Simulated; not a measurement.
`CBC` + `OC=[Se]` → `CBOC=[Se]` + CH₄  (ligand exchange at a B–C bond)

Gas-phase electronic energies from the program, PBE0-D4/def2-TZVP geometries. CBS: MP2 limit from def2 TZ/QZ plus the TZ coupled-cluster correction, frozen cores. This one scheme is used for every species. DFT in def2-TZVPP. For Se outer-core shells are correlated without core-valence functions, which leaves a few kJ/mol of doubt a bond. Scalar relativity is left out up to krypton. One conformer a species, not always the lowest.

```tsv
level	ΔE (kJ/mol)
PBE-D4	-118.1
B2PLYP	-126.6
r2SCAN	-121.8
PBE0	-115.4
HF/def2-TZVPP	-127.4
SCS-MP2/def2-TZVPP	-129.0
CCSD(T)/def2-TZVPP	-128.6
HF/CBS(def2)	-127.1
```

Problem. What does CCSD(T)/CBS give? (Best estimate.)

Solution. The calculation gave: -127.5 kJ/mol. The listed levels differ from it by 9.4, 0.9, 5.7, 12.1, 0.1, -1.5, -1.1, 0.4 kJ/mol.

Largest T1 diagnostic among the species: 0.017.

The D4 term adds −6.6 kJ/mol with B3LYP and −3.7 kJ/mol with PBE0; it sums over pairs of atoms, weighted by their polarisabilities, and B3LYP, whose exchange is more repulsive, gets the larger term.

B3LYP here is the variant with VWN-RPA as its local correlation; programs differ in this.

CCSD(T)/CBS has its own doubt, a few kJ/mol and more with outer-core shells, so smaller differences from it don't rank the levels.

Wall times of runs on species here (5 to 10 atoms): PBE-D4/def2-TZVPP single point (4 runs), 0.3 to 2.8 s each on 2 to 4 threads; PBE0-D4/def2-TZVP vibrational analysis (3 runs), 1.7 to 88 s each on 2 threads. They ran on Arm Neoverse V2 or Intel Xeon Platinum 8175M (where recorded). Some hosts were shared, and the program was a development build.
